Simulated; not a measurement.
Results of a calculation; reference values are marked as such.
Species: Hg+. Configuration: [Xe] 4f14 5d10 6s1. Level of theory: scalar-relativistic Kohn-Sham, exchange-only B88, spin-polarised, spherical densities, point nucleus; open shells are filled with parallel spins first (spin-orbit coupling, left out, can overturn this in heavy ions) (a radial shooting solver on a logarithmic mesh with Libxc functionals).

Radial electron density D(r) = 4 pi r^2 rho(r):

r (bohr)  D(r) (e/bohr)    spin D(r)
0.001333          16.72      0.00116
0.001551          20.65      0.00142
0.001806          25.36      0.00173
0.002103          30.93      0.00209
0.002428          37.05      0.00248
0.002827          44.44      0.00292
0.003291          52.75      0.00340
0.003831          61.85      0.00389
0.00446           71.50      0.00435
0.005192          81.31      0.00473
0.005997          90.28      0.00497
0.006981          98.77      0.00502
0.008127          105.5      0.00479
0.009461          109.9      0.00424
0.01101           111.3      0.00334
0.01282           109.9      0.00218
0.01481           106.4      0.00101
0.01724           102.0  -0.00000154
0.02007           98.88    -0.000372
0.02336           99.37     0.000312
0.0272            105.2      0.00226
0.03141           115.9      0.00502
0.03657           130.3      0.00801
0.04257           143.6      0.00954
0.04956           150.5      0.00797
0.0577            147.6      0.00273
0.06717           136.3     -0.00449
0.07757           123.9     -0.00949
0.0903            117.3     -0.00854
0.1051            122.1   -0.0000776
0.1224            133.8       0.0108
0.1425            140.4       0.0153
0.1659            131.4      0.00924
0.1916            109.9     0.000401
0.223             86.67     0.000699
0.2596            77.33       0.0135
0.3022            83.34       0.0223
0.3518            91.67       0.0102
0.4063            88.91     -0.00984
0.473             72.59     -0.00509
0.5507            51.37       0.0407
0.6411            35.13       0.0872
0.7463            26.85       0.0721
0.8689            23.32      -0.0141
1.003             20.58      -0.0935
1.168             16.67      -0.0783
1.36              12.23       0.0731
1.583             8.260        0.299
1.843             5.259        0.492
2.146             3.187        0.569
2.478             1.881        0.522
2.885            0.9979        0.389
3.358            0.4752        0.237
3.91             0.1969        0.118
4.551           0.06876       0.0472
5.299           0.01954       0.0149
6.119          0.004737      0.00388
7.124         0.0008023     0.000696

D(r) has 4 maxima, at r = 0.0110, 0.0512, 0.142, 0.369 bohr, and minima at 0.0214, 0.0918, 0.260 bohr, inside which lie 1.89, 11.04, 29.94 electrons.

The run behind this needed 0.4 s of wall time on one thread (processor not recorded).
